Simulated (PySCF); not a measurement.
Compound: C6H15GaO.
SMILES: `CC[C@H]1CC[O+]([GaH3-])C1`

The calculation used TDDFT wB97X-D/def2-SVPD, vertical, gas phase, core orbitals frozen in the response (PySCF). Geometry: PBE0-D3(BJ)/def2-SVP, one conformer, isolated molecule. The wB97X-D/def2-SVPD calculation is non-relativistic and has no spin–orbit coupling, an omission that weighs most on gallium.

| state | E (eV) | E (hartree) | f | main configurations (H = HOMO, L = LUMO) |
| --- | --- | --- | --- | --- |
| S1 | 6.50 | 0.2390 | 0.0021 | H→L (60%), H→L+1 (27%) |
| S2 | 6.70 | 0.2463 | 0.0023 | H-1→L (59%), H-1→L+1 (28%) |
| S3 | 7.36 | 0.2703 | 0.152 | H→L+1 (64%), H→L (20%), H→L+2 (9%) |
| S4 | 7.53 | 0.2768 | 0.175 | H-1→L+1 (64%), H-1→L (20%) |
| S5 | 7.99 | 0.2938 | 0.013 | H→L+5 (27%), H-1→L+6 (14%), H→L+7 (11%) |
| S6 | 8.13 | 0.2986 | 0.0020 | H-2→L (66%), H→L+2 (8%) |
| S7 | 8.48 | 0.3115 | 0.087 | H→L+6 (35%), H→L+3 (23%), H→L+5 (17%) |
| S8 | 8.59 | 0.3156 | 0.084 | H→L+2 (35%), H-2→L+1 (16%), H-2→L+2 (12%) |
| S9 | 8.60 | 0.3159 | 0.259 | H-1→L+5 (22%), H→L+5 (16%), H→L+6 (12%) |
| S10 | 8.66 | 0.3181 | 0.069 | H-1→L+5 (27%), H-1→L+6 (14%), H-1→L+7 (14%) |

Triplets, Tamm–Dancoff:

```tsv
state	E (eV)	λ (nm)	main configurations (H = HOMO, L = LUMO)
T1	6.18	200.6	H→L (58%), H→L+1 (24%)
T2	6.34	195.6	H-1→L (58%), H-1→L+1 (24%)
T3	7.12	174.1	H→L+1 (58%), H→L (14%), H→L+2 (9%)
T4	7.28	170.4	H-1→L+1 (59%), H-1→L (13%), H-1→L+2 (8%)
```

The lowest singlet lies at 6.50 eV (191 nm, vacuum ultraviolet) and is very weak; its leading configuration is HOMO→LUMO (60%). The most intense listed level is S9 at 8.60 eV (144 nm, f = 0.259), 2.09 eV above S1. Löwdin shares by element: HOMO hydrogen 50% or more, gallium 36%, oxygen 7%; LUMO gallium 28%, carbon 15% or more, oxygen 6% (atoms not listed hold the other 51%). Orbital energies (eV): HOMO-3 -11.27, HOMO-2 -10.71, HOMO-1 -9.48, HOMO -9.28, LUMO 1.79, LUMO+1 1.84, LUMO+2 2.41. The oscillator strengths of these states sum to 0.844; summed over the whole spectrum of an exact calculation they would give the number of electrons, 90 (Thomas–Reiche–Kuhn). The listed states span 2.15 eV, and the widest gap between neighbours is 0.65 eV (S2 to S3). No computed singlet lies in the visible range (380 to 750 nm); the lowest, at 191 nm, stands 3.24 eV above its violet end (3.26 eV). The vertical ionisation energy (ΔSCF) is 9.65 eV, 1.00 eV above S10. Singlets were solved by full linear response, triplets in the Tamm–Dancoff approximation.

Time: 8.6 min wall (grids of density and orbitals included); peak memory 1.6 GiB. Hardware: one thread of an Arm Neoverse V2, shared host.


